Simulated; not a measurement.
The numbers below are computed, except where a source is named.
No19+, configuration [Hg] 5f3. Code: a radial shooting solver on a logarithmic mesh with Libxc functionals. Model: scalar-relativistic Kohn-Sham, PBE, spin-polarised, spherical densities, finite nucleus; open shells are filled with parallel spins first (spin-orbit coupling, left out, can overturn this in heavy ions); Fermi nuclear charge, rms radius 5.9 fm (estimated from 0.836 A^(1/3) + 0.57 fm).

Normalised radial functions P(r) = r R(r), r in bohr:

r,5d up,6s down,6p up
0.000863,0.0000,0.1142,0.0041
0.001142,0.0001,0.1328,0.0063
0.001511,0.0002,0.1521,0.0098
0.002015,0.0003,0.1715,0.0152
0.002666,0.0007,0.1874,0.0233
0.003528,0.0014,0.1968,0.0354
0.004668,0.0028,0.1947,0.0532
0.006176,0.0058,0.1746,0.0787
0.008171,0.0118,0.1293,0.1135
0.01081,0.0236,0.0537,0.1581
0.01431,0.0460,-0.0509,0.2091
0.01893,0.0869,-0.1691,0.2560
0.02525,0.1590,-0.2665,0.2773
0.0334,0.2681,-0.2793,0.2387
0.0442,0.4124,-0.1573,0.1110
0.05848,0.5562,0.0938,-0.1013
0.07737,0.6106,0.3462,-0.3149
0.1024,0.4483,0.3686,-0.3633
0.1355,0.0010,0.0239,-0.1115
0.1792,-0.5751,-0.4460,0.3245
0.2371,-0.8529,-0.4784,0.5125
0.3163,-0.4162,0.1689,0.0871
0.4185,0.5574,0.7554,-0.5823
0.5537,1.3444,0.3996,-0.6421
0.7326,1.3609,-0.6673,0.1906
0.9694,0.7986,-1.2627,1.0644
1.283,0.2685,-0.9123,1.0808
1.697,0.0463,-0.3163,0.5076
2.245,0.0033,-0.0476,0.1066
2.971,0.0001,-0.0025,0.0085

5d up: eigenvalue -548.28 eV, 2 radial nodes at r = 0.136, 0.360 bohr, <r> = 0.673 bohr, 90 % of the charge inside 0.960 bohr. 6s down: eigenvalue -413.39 eV, 5 radial nodes at r = 0.0126, 0.0532, 0.137, 0.298, 0.619 bohr, <r> = 1.00 bohr, 90 % of the charge inside 1.38 bohr. 6p up (empty): eigenvalue -352.63 eV, 4 radial nodes at r = 0.0517, 0.146, 0.328, 0.696 bohr, <r> = 1.12 bohr, 90 % of the charge inside 1.55 bohr.

Time and hardware: the run behind this needed 0.34 s of wall time on one thread (processor not recorded).
